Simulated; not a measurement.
Someone proposes this structure and relaxes it. FH5O2Si2 (intended: SMILES O[Si](O)(F)[SiH3]), every atom displaced at random, sigma 0.30 A.

```xyz
10

O     -1.6938    -1.2145     1.6153
Si    -0.5198    -0.2511    -0.4076
O     -1.4051     1.1860    -0.8027
F     -1.1132    -1.7902    -1.7422
Si     1.5215     0.1203    -0.2545
H     -1.1844     0.0348     1.9275
H     -1.3530     1.5306     0.8803
H      1.7775     0.3943    -1.3058
H      2.1342    -0.9028    -0.5573
H      1.8359     0.8926     0.6471
```
Charge 0, spin multiplicity 1.

Method: PBE0/def2-TZVP, restricted.

After 21 energy evaluations the energy has fallen by 388.8 kcal/mol and the intended bonds are there. Against the start: Newly counted as bonds: O1–Si2 (2.53 → 1.64 Å), O1–H6 (1.38 → 0.96 Å), Si2–F4 (2.12 → 1.59 Å), O3–H7 (1.72 → 0.96 Å). The end point (C1): minimum.

Final geometry:
```xyz
10

O     -1.1890    -0.9492     1.2742
Si    -0.7210    -0.2065    -0.1068
O     -1.3457     1.2939    -0.2584
F     -1.3171    -1.1580    -1.2374
Si     1.5923    -0.0014    -0.3492
H     -1.0082    -0.5052     2.1038
H     -2.2995     1.4019    -0.2582
H      1.9312     0.6824    -1.6237
H      2.2196    -1.3489    -0.3309
H      2.1370     0.7910     0.7867
```

Another start of this set ends 0.67 kcal/mol lower at this level (same bonds; that end against this one: another conformation, H–O–Si–O torsions 37/157° against 56/59°; C1). Bonds are judged by distance (1.2 times the sum of covalent radii, 1.32 for bridging hydrogen, 1.5 where pieces are held stiffly; atoms across a flat four-ring of two O, N, S or halogen bridges, and doubly bridged s-block atoms, are not joined).
